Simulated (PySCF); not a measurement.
## Ac⁸¹⁺: ionisation energy

Ac⁸¹⁺ [He] 2s2 2p4 [2p1/2^2 2p3/2^2, M_J = 2] → Ac⁸²⁺ [He] 2s2 2p3 [2p1/2^2 2p3/2^1, M_J = 3/2], as a difference of total energies. All numbers are calculated (PySCF 2.14, the two-component X2C-1e Hamiltonian, in an even-tempered Gaussian basis (16 s from 76 bohr⁻², ratio 2.4; 13 p from 99 bohr⁻², ratio 2.4; 5 d from 330 bohr⁻², ratio 2.6; 4 f from 490 bohr⁻², ratio 2.6)). Correlated levels: nothing frozen; the 22 highest virtual spinors dropped. "Screened" scales the spin-orbit matrix elements by Boettger's factors to mimic the two-electron term; Breit and QED terms are absent.

```csv
method,ionisation energy (eV)
GHF (spin-free),25224.5
GMP2 (spin-free),25226.4
GHF (screened spin-orbit),24365.2
GMP2 (screened spin-orbit),24365.9
```

For this ion Breit and QED terms and the two-electron picture change, all absent here, outweigh the correlation shift from GHF to GMP2.

The spin-free rows relax to the high-spin LS determinant and lack the spin-orbit shift.

The labels give the starting determinants; with spin-orbit coupling the two ends relaxed to ⟨J²⟩ = 6.00, ⟨L²⟩ = 3.35, ⟨S²⟩ = 1.39 and ⟨J²⟩ = 3.75, ⟨L²⟩ = 2.65, ⟨S²⟩ = 1.45.

For comparison: 24340 ± 160 eV (theoretical estimate listed by NIST; NIST Atomic Spectra Database, ionization energies).
